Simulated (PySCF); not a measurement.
C₂H₇O₂, charge +1, singlet, geometry from GFN2-xTB. Base run: BLYP/6-31G (PySCF).

Here is a job for PySCF.
```python
from pyscf import gto, scf, dft

mol = gto.Mole()
mol.atom = '''
    O     0.94252506   -0.38730969   -0.86405071
    C     0.65499837    0.80417512   -0.13431585
    C    -0.77264665    0.57361480    0.38757397
    O    -0.82302888   -0.85937668    0.64821064
    H     1.88719062   -0.47366135   -1.03570169
    H     1.35686075    0.92709107    0.69543078
    H     0.69795534    1.68283732   -0.78062733
    H    -0.96521261    1.10967969    1.31661985
    H    -1.51192339    0.84950994   -0.36536526
    H    -0.03789511   -1.13539028   -0.01681437
    H    -1.67705524   -1.25331484    0.39363000
'''
mol.basis = '6-31g'
mol.charge = 1
mol.verbose = 4
mol.build()

mf = dft.RKS(mol)
mf.xc = 'blyp'
mf.kernel()
```

Each row names what was changed in the base input (with any setting that the change needs).

| change | E (Eh) | HOMO (eV) | HOMO-LUMO gap (eV) | core-seconds (rough) | outcome |
|---|---|---|---|---|---|
| base | -230.41740 | -12.31 | 6.45 | 4 | converged |
| functional = hse06 | -230.25566 | -13.80 | 8.67 | 7 | converged |
| functional = m062x | -230.38858 | -15.89 | 12.07 | 3 | converged |
| functional = pbe0; dispersion = d3zero | -230.23887 | -14.21 | 9.48 | 3 | converged |
| functional = wb97x_v | - | - | - | - | cut at the time limit |
| functional = wb97x | -230.43361 | -16.71 | 14.41 | 5 | converged |
| functional = lda,vwn | -228.66446 | -12.47 | 6.51 | 1 | converged |
| functional = scan | -230.39716 | -12.87 | 7.59 | 4 | converged |
| functional = mn15 | -230.23423 | -15.04 | 11.34 | 4 | converged |
| functional = b97m_v | - | - | - | - | cut at the time limit |
| functional = wb97m_v | -230.39509 | -16.64 | 13.88 | 200 | converged |
| functional = x3lyp | -230.39620 | -13.98 | 8.94 | 3 | converged |
| functional = o3lyp | -230.41313 | -13.27 | 7.83 | 3 | converged |

Total energies compare only within one method and basis.
